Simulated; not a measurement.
The same path of BCl2HO + H2 (7 atoms, charge 0, multiplicity 1) was run twice with different band settings. Lost on the way: H6–H7. Made: B1–H6, O2–H7.

Computed with an electronic-structure code, RKS PBE-D4/6-31G*.

Relaxed end points:

```xyz
7
Properties=species:S:1:pos:R:3
B -0.050 -0.639 -0.041
O 0.058 -0.486 1.302
H -0.805 -0.264 1.708
Cl 1.400 -1.046 -0.950
Cl -1.606 -0.437 -0.878
H 0.266 2.912 1.278
H 0.402 2.179 1.367
```

```xyz
7
Properties=species:S:1:pos:R:3
B 0.173 0.592 -0.049
O -0.108 0.429 1.615
H 0.267 -0.458 1.842
Cl 1.244 -0.857 -0.404
Cl -1.528 0.509 -0.746
H 0.709 1.656 -0.169
H -1.090 0.346 1.696
```

Common settings: movable images 5; climbing image yes; spring 5.0 eV/Å²; optimiser quadratic models (default); force threshold 0.05 eV/Å; iteration limit 60; end points relaxed.

| run | start path |
| --- | --- |
| 1 | through a guess of the saddle point |
| 2 | straight line |

Question: What does each run give, and how far can it be trusted?

Answer: Run 1: converged after 17 iterations, highest image 1.849 eV above the first end. Neighbouring images differ by up to 1.6 eV, so the band resolves the path poorly. A vibrational analysis at the climbing image gives one clearly imaginary mode, 1276i cm⁻¹: a first-order saddle point.
Run 2: converged after 18 iterations, highest image 1.849 eV above the first end. Neighbouring images differ by up to 1.6 eV, so the band resolves the path poorly. Another band between the same ends (5 images) ends at a top of the same energy, where a vibrational analysis finds 1 clearly imaginary mode.
The orbitals stay closed-shell, which can raise the energy where a bond breaks towards radicals; this wasn't checked here.

Wall-clock times: PBE-D4/6-31G* vibrational analysis, 45 s; PBE-D4/6-31G* relaxation (2 runs, 7 atoms), 40 to 55 s each; PBE-D4/6-31G* path search (2 runs, 7 atoms), 2.4 to 2.6 min each. They ran on one thread of Arm Neoverse V2. Launch command: `dft run input.yaml --threads 1 --pin off --max-ram 2048MiB --backend cpu --events-out ev --progress --plain --runs-dir out`. Each time covers all that its run computed. The hosts were shared with other jobs. The program was a development build.
